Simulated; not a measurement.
`[OH][GeH]1[BH][O]1` + NH₃ → `[NH2][GeH]1[BH][O]1` + H₂O at 600 K and 1 bar (ligand exchange at a Ge–O bond).

Computed with an electronic-structure code on PBE0-D4/def2-TZVP structures; ΔE is electronic, products minus reactants. CBS: MP2 limit from def2 TZ/QZ plus the TZ coupled-cluster correction, frozen cores. This one scheme is used for every species. For Ge outer-core shells are correlated without core-valence functions, which leaves a few kJ/mol of doubt a bond. Scalar relativity is left out up to krypton. Each species was taken in one conformer, which may not be the lowest.

| species | CCSD(T)/CBS energy (Eh) | H − E (kJ/mol) | S (J/(mol·K)) |
| --- | --- | --- | --- |
| `[OH][GeH]1[BH][O]1` | -2253.09313 | 145.9 | 386.2 |
| NH₃ | -56.50880 | 112.4 | 219.5 |
| `[NH2][GeH]1[BH][O]1` | -2233.21751 | 181.5 | 399.2 |
| H₂O | -76.37941 | 76.8 | 212.8 |

H − E and S are ideal-gas, rigid-rotor, harmonic terms from PBE0-D4/def2-TZVP, for one conformer and one mirror image of each species. 1 Eh = 2625.50 kJ/mol, R = 8.31446 J/(mol·K).

Task: By hand: ΔE, ΔH, ΔS and ΔG.

Result: ΔE = (-2233.21751) + (-76.37941) − (-2253.09313) − (-56.50880) = 0.00501 Eh = 13.2 kJ/mol. Δ(H − E) = 181.5 + 76.8 − 145.9 − 112.4 = 0.0, so ΔH = 13.2 kJ/mol. ΔS = 399.2 + 212.8 − 386.2 − 219.5 = 6.3 J/(mol·K). ΔG = 13.2 − 600 × (6.3)/1000 = 9.4 kJ/mol.

Task: By hand: the equilibrium constant, and the temperature at which ΔG would vanish if ΔH and ΔS stayed fixed.

Result: log₁₀ K = −ΔG/(RT ln 10) = -0.8. ΔG = 0 at ΔH/ΔS = 2095 K, though so small a ΔS makes that figure unsure.

The number of gas molecules stays the same, so ΔS is small and ΔH decides. A doubt of 5 kJ/mol in ΔE shifts log₁₀ K by 0.4 here. Other conformers and mirror images would add mixing entropy, several J/(mol·K) or more a flexible species. These are equilibria of isolated gas molecules and say nothing of rates. Largest T1 diagnostic: 0.016 (customary marks: 0.02 for closed shells, 0.045 for open ones).

Wall times of runs on species here (3 to 8 atoms): PBE0-D4/def2-TZVP relaxation (4 runs), 0.8 to 34 s each; PBE0-D4/def2-TZVP vibrational analysis (4 runs), 0.8 to 87 s each. They ran on 2 threads of various AMD EPYC, Arm Neoverse and Intel Xeon processors (where recorded). Some hosts were shared, so the times are rough. The program was a development build.
